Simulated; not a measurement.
Reactions of C$_{2}$H$_{5}$BCl$_{2}$, SMILES `CCB(Cl)Cl`.

Program: an electronic-structure code. Geometries: PBE0-D4/def2-TZVP. ΔE: electronic, gas phase. CBS: MP2 limit from def2 TZ/QZ plus the TZ coupled-cluster correction, frozen cores. Small cases extrapolate CCSD(T) itself. DFT in def2-TZVPP. Open shells (•) are unrestricted, without spin–orbit coupling. Spin–orbit coupling would lower the free atoms: a little for B, C, Cl. Bonds to Br are less sure, by a few kJ/mol each and by 10 to 20 or more in all where they break to atoms, as the def2 sets lack core-valence functions. Scalar relativity is left out up to krypton. Each species was taken in one conformer, which may not be the lowest.

```json
{"reaction": "`CCB(Cl)Cl` + H–F → `CCB(F)Cl` + HCl", "LDA (SPW92) (kJ/mol)": "-55", "PBE-D4 (kJ/mol)": "-51", "revPBE-D4 (kJ/mol)": "-47"}
{"reaction": "`CCB(Cl)Cl` + HBr → `ClB(Cl)Br` + ethane", "LDA (SPW92) (kJ/mol)": "-52", "PBE-D4 (kJ/mol)": "-60", "revPBE-D4 (kJ/mol)": "-60"}
{"reaction": "`CCB(Cl)Cl` + NH₃ → `NB(Cl)Cl` + ethane", "LDA (SPW92) (kJ/mol)": "-118", "PBE-D4 (kJ/mol)": "-114", "revPBE-D4 (kJ/mol)": "-113"}
{"reaction": "`CCB(Cl)Cl` + H₂S → `SB(Cl)Cl` + ethane", "LDA (SPW92) (kJ/mol)": "-62", "PBE-D4 (kJ/mol)": "-67", "revPBE-D4 (kJ/mol)": "-68"}
{"reaction": "`CCB(Cl)Cl` → B• + 2 C• + 2 Cl• + 5 H•", "LDA (SPW92) (kJ/mol)": "4357", "PBE-D4 (kJ/mol)": "3914", "revPBE-D4 (kJ/mol)": "3826"}
{"reaction": "`CCB(Cl)Cl` + `NBN` → `CCB(N)N` + `ClBCl`", "LDA (SPW92) (kJ/mol)": "25", "PBE-D4 (kJ/mol)": "22", "revPBE-D4 (kJ/mol)": "20"}
{"reaction": "`CCB(Cl)Cl` + CH₃SH → `CSB(Cl)Cl` + ethane", "LDA (SPW92) (kJ/mol)": "-76", "PBE-D4 (kJ/mol)": "-79", "revPBE-D4 (kJ/mol)": "-80"}
{"reaction": "`CCB(Cl)Cl` + CH₃OH → `COB(Cl)Cl` + ethane", "LDA (SPW92) (kJ/mol)": "-130", "PBE-D4 (kJ/mol)": "-125", "revPBE-D4 (kJ/mol)": "-124"}
{"reaction": "`CCB(Cl)Cl` + `N[Si](F)(F)F` → `CN[Si](F)(F)F` + `CB(Cl)Cl`", "LDA (SPW92) (kJ/mol)": "32", "PBE-D4 (kJ/mol)": "29", "revPBE-D4 (kJ/mol)": "28"}
{"reaction": "`CCB(Cl)Cl` + silanol → `[SiH3]OB(Cl)Cl` + ethane", "LDA (SPW92) (kJ/mol)": "-120", "PBE-D4 (kJ/mol)": "-120", "revPBE-D4 (kJ/mol)": "-120"}
```

Give the CCSD(T)/CBS values in the same order. (Best estimate.)

Computed: -51, -56, -113, -59, 3816, 19, -71, -126, 34, -124 kJ/mol.

Largest T1 diagnostic: 0.014, for B•.

Extrapolated directly: `CCB(Cl)Cl` → B• + 2 C• + 2 Cl• + 5 H•.

Wall times of runs on species here (2 to 14 atoms): revPBE-D4/def2-TZVPP single point (23 runs), 0.15 to 3.9 s each on 2 to 4 threads; PBE-D4/def2-TZVPP single point (23 runs), 0.2 to 4.1 s each on 2 to 4 threads; PBE0-D4/def2-TZVPP single point (23 runs), 0.15 to 4.5 s each on 2 to 4 threads; PBE0-D4/def2-TZVP relaxation (23 runs), 0.6 to 78 s each on 2 to 4 threads; CCSD(T)/def2-TZVPP single point (23 runs), 0.25 s to 2.7 min each on 2 to 4 threads, plus one NVIDIA H100 GPU for 3 of the runs; PBE0-D4/def2-TZVP vibrational analysis (23 runs), 1.2 s to 3 min each on 2 to 4 threads. They ran on various AMD EPYC, Arm Neoverse and Intel Xeon processors (where recorded). Some hosts and some GPUs were shared, so the times are rough. The program was a development build.
